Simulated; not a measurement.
Reactions of CH8BSbSi (`B[SiH2][SbH][CH3]`).

Gas-phase electronic energies from the program, PBE0-D4/def2-TZVP geometries. CBS: MP2 limit from def2 TZ/QZ plus the TZ coupled-cluster correction, frozen cores. Elements past krypton have def2 core potentials. For As, Br, Sb outer-core shells are correlated without core-valence functions, which leaves a few kJ/mol of doubt a bond. Scalar relativity is left out up to krypton. One conformer a species, not always the lowest. Close contacts that the SMILES don't draw, and that count in the energies: H···B 1.38 Å in `B[SiH2][SbH][CH3]`.

Task: Order these by ΔE at CCSD(T)/CBS, lowest first. (Best estimate.)
A. `B[SiH2][SbH][CH3]` + `OC[SiH](F)F` → `BOC[SiH](F)F` + `[CH3][SbH][SiH3]`
B. `B[SiH2][SbH][CH3]` + `[SiH3][SiH2]CS` → `[CH3][SbH][CH2]S` + `B[SiH2][SiH2][SiH3]`
C. `B[SiH2][SbH][CH3]` + `C[SiH2]B[SiH3]` → `B[SiH2]B[SiH2]C` + `[CH3][SbH][SiH3]`
D. `B[SiH2][SbH][CH3]` + `N[AsH2]` → `B[AsH]N` + `[CH3][SbH][SiH3]`
E. `B[SiH2][SbH][CH3]` + `O[SiH3]` → `[CH3][SbH][OH]` + `B[SiH2][SiH3]`
F. `B[SiH2][SbH][CH3]` + `CB(N)N` → `BNB(C)N` + `[CH3][SbH][SiH3]`
G. `B[SiH2][SbH][CH3]` + HBr → `BBr` + `[CH3][SbH][SiH3]`
H. `B[SiH2][SbH][CH3]` + `CCO[SiH3]` → `[CH3][SbH][SiH3]` + `B[SiH2]OCC`

Result: A (-124.9 kJ/mol), F (-107.7 kJ/mol), G (-63.8 kJ/mol), D (+4.9 kJ/mol), C (+37.9 kJ/mol), H (+52.1 kJ/mol), B (+75.2 kJ/mol), E (+148.7 kJ/mol).

Largest T1 diagnostic: 0.015, for `B[SiH2]B[SiH2]C`.

Wall times of runs on species here (2 to 15 atoms): PBE0-D4/def2-TZVP relaxation (20 runs), 2.5 s to 2.1 min each; PBE0-D4/def2-TZVP vibrational analysis (14 runs), 3.5 s to 3.8 min each. They ran on 2 to 4 threads of various AMD EPYC, Arm Neoverse and Intel Xeon processors (where recorded). Some hosts were shared, and the program was a development build.
